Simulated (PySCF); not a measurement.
CH$_{4}$BrFOSi, singlet, at a GFN2-xTB geometry. Base run: B3LYP/6-31G, polarisability (PySCF).

Here is a job for PySCF.
```python
from pyscf import gto, scf, dft
from pyscf.prop import polarizability

mol = gto.M(
    atom='''
Si   -0.40957789    0.41751126    0.54453869
F    -0.50942833    1.92005285   -0.00117817
Br    1.43399328   -0.44610446   -0.20622414
O    -1.51616699   -0.50552002   -0.14453701
C    -2.91253549   -0.44584834   -0.13463174
H    -0.43305020    0.52581126    1.98155759
H    -3.26042541    0.54664279   -0.42596776
H    -3.29430556   -0.68091647    0.86070674
H    -3.27848897   -1.18426487   -0.84730358
''',
    basis='6-31g',
    verbose=4,
)

mf = dft.RKS(mol)
mf.xc = 'b3lyp'
mf.kernel()
alpha = mf.Polarizability().polarizability()[2, 2]
print('alpha_zz =', alpha)
```

Q: The base was run again with changes. Order these runs by alpha_zz (bohr³), lowest first: functional = pbe0 | basis = cc-pVDZ | basis = 6-31G* | functional = pbe | functional = hf | functional = camb3lyp.

A: functional = hf (alpha_zz (bohr³) 35.07), functional = camb3lyp (alpha_zz (bohr³) 36.93), functional = pbe0 (alpha_zz (bohr³) 37.45), functional = pbe (alpha_zz (bohr³) 38.76), basis = 6-31G* (alpha_zz (bohr³) 41.24), basis = cc-pVDZ (alpha_zz (bohr³) 41.81)

Finite-field rows take the second difference of the energy in a field along z; a small field with loose convergence shows SCF noise divided by the square of the field, and a large one adds hyperpolarisability.
